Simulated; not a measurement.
`C[N](C)[Hf]([F])([N](C)C)[N](C)C` + `OC#C[SeH]` → `C[N](C)[Hf]([F])([SeH])[N](C)C` + `CN(C)C#CO`  (formal exchange of groups at the Hf–N bond)

Gas-phase electronic energies from the program, PBE0-D4/def2-TZVP geometries. CCSD(T)/CBS is the MP2 limit (def2-TZVPP, def2-QZVPP) plus CCSD(T) − MP2 in def2-TZVPP, frozen cores. DFT in def2-TZVPP. def2 core potentials past Kr. For Hf, Se outer-core shells are correlated without core-valence functions, which leaves a few kJ/mol of doubt a bond. Scalar relativity is left out up to krypton. Each species was taken in one conformer, which may not be the lowest.

Q: Is it downhill or uphill in electronic energy at CCSD(T)/CBS, and by how much? (An estimate is asked.)

A: Computed: Downhill: ΔE = -40.4 kJ/mol.

Q: What do these levels give: PBE-D4, r2SCAN-D4, PBE0-D4, ωB97X-V, PBE, PBE0, HF/def2-TZVPP, MP2/def2-TZVPP, CCSD/def2-TZVPP, HF/def2-QZVPP, MP2/CBS(def2), CCSD/CBS(def2)? (Estimate.)

A: the program gave: PBE-D4 -43.4, r2SCAN-D4 -43.7, PBE0-D4 -49.6, ωB97X-V -42.4, PBE -46.4, PBE0 -52.4, HF/def2-TZVPP -57.6, MP2/def2-TZVPP -34.8, CCSD/def2-TZVPP -35.2, HF/def2-QZVPP -57.5, MP2/CBS(def2) -42.1, CCSD/CBS(def2) -42.6 kJ/mol.

Largest T1 diagnostic among the species: 0.014.

The D4 term adds +3.9 kJ/mol with B3LYP and +2.8 kJ/mol with PBE0; it sums over pairs of atoms, weighted by their polarisabilities, and B3LYP, whose exchange is more repulsive, gets the larger term. In def2-TZVPP, CCSD(T) changes the Hartree–Fock value by +24.7 kJ/mol (the triples alone add +2.3 kJ/mol) and MP2 changes it by +22.9 kJ/mol. From PBE to PBE0 (25 % exact exchange), in def2-TZVPP and without D4, ΔE moves by −6.0 kJ/mol.

B3LYP here is the variant with VWN-RPA as its local correlation; programs differ in this.

Wall times of runs on species here (6 to 29 atoms): PBE-D4/def2-TZVPP single point (4 runs), 1.9 to 9 s each on 2 to 11 threads, plus one NVIDIA H100 GPU for 2 of the runs; CCSD(T)/def2-TZVPP single point (4 runs), 44 s to 3.1 min each on 2 to 11 threads, plus one NVIDIA H100 GPU for 2 of the runs. They ran on various AMD EPYC and Intel Xeon processors (where recorded). Some hosts and some GPUs were shared, and the program was a development build.
